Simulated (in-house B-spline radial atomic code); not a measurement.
## Fr³⁺: [Xe] 4f14 5d10 6s2 (6p1/2)1 (6p3/2)2 (8f7/2)1 (an excited or competing configuration)

Level of theory: Dirac-Hartree-Fock, average of the jj configuration, Fermi nucleus of rms radius 5.6951 fm; calculated with a radial B-spline atomic code at the basis-set limit.

Z_r = [3n² - l(l+1)]/(2<r>); Z_e = n√(-2ε); the last column is Slater's effective charge. Values are occupation-weighted means over j. An effective charge above Z reflects the relativistic contraction of the inner shells.

```json
{"shell": "1s", "electrons": "2", "ε (eV)": "-101880", "<r> (bohr)": "0.0148", "Z_r": "101.34", "Z_e": "86.53", "Slater": "86.70"}
{"shell": "2s", "electrons": "2", "ε (eV)": "-18827", "<r> (bohr)": "0.06146", "Z_r": "97.63", "Z_e": "74.40", "Slater": "82.85"}
{"shell": "2p", "electrons": "6", "ε (eV)": "-16150", "<r> (bohr)": "0.05652", "Z_r": "88.46", "Z_e": "68.91", "Slater": "82.85"}
{"shell": "3s", "electrons": "2", "ε (eV)": "-4750.3", "<r> (bohr)": "0.1596", "Z_r": "84.57", "Z_e": "56.06", "Slater": "75.75"}
{"shell": "3p", "electrons": "6", "ε (eV)": "-3972.9", "<r> (bohr)": "0.1621", "Z_r": "77.14", "Z_e": "51.26", "Slater": "75.75"}
{"shell": "3d", "electrons": "10", "ε (eV)": "-3136.1", "<r> (bohr)": "0.1485", "Z_r": "70.70", "Z_e": "45.55", "Slater": "65.85"}
{"shell": "4s", "electrons": "2", "ε (eV)": "-1220.7", "<r> (bohr)": "0.3498", "Z_r": "68.62", "Z_e": "37.89", "Slater": "59.25"}
{"shell": "4p", "electrons": "6", "ε (eV)": "-958.72", "<r> (bohr)": "0.3722", "Z_r": "61.79", "Z_e": "33.58", "Slater": "59.25"}
{"shell": "4d", "electrons": "10", "ε (eV)": "-643.57", "<r> (bohr)": "0.3903", "Z_r": "53.81", "Z_e": "27.51", "Slater": "47.85"}
{"shell": "4f", "electrons": "14", "ε (eV)": "-312.63", "<r> (bohr)": "0.3965", "Z_r": "45.39", "Z_e": "19.17", "Slater": "36.45"}
{"shell": "5s", "electrons": "2", "ε (eV)": "-287.75", "<r> (bohr)": "0.7559", "Z_r": "49.61", "Z_e": "22.99", "Slater": "29.35"}
{"shell": "5p", "electrons": "6", "ε (eV)": "-206.63", "<r> (bohr)": "0.8471", "Z_r": "43.09", "Z_e": "19.49", "Slater": "29.35"}
{"shell": "5d", "electrons": "10", "ε (eV)": "-106.12", "<r> (bohr)": "1.025", "Z_r": "33.65", "Z_e": "13.96", "Slater": "15.85"}
{"shell": "6s", "electrons": "2", "ε (eV)": "-69.274", "<r> (bohr)": "1.709", "Z_r": "31.60", "Z_e": "13.54", "Slater": "10.30"}
{"shell": "6p", "electrons": "3", "ε (eV)": "-50.127", "<r> (bohr)": "2.017", "Z_r": "26.27", "Z_e": "11.52", "Slater": "10.30"}
{"shell": "8f", "electrons": "1", "ε (eV)": "-5.3148", "<r> (bohr)": "13.85", "Z_r": "6.50", "Z_e": "5.00", "Slater": "4.00"}
```

The least bound orbital is 8f7/2 at -5.315 eV, and it is also the most diffuse (<r> = 13.85 bohr).

For the 1s electron the small component carries 11.2 % of the norm, the zero-frequency Breit interaction raises the level by 420.6 eV, self-energy by 280.1 eV, and vacuum polarisation lowers it by 64.53 eV.

Time and hardware: the run behind this needed 2.8 s of wall time on one thread (processor not recorded).
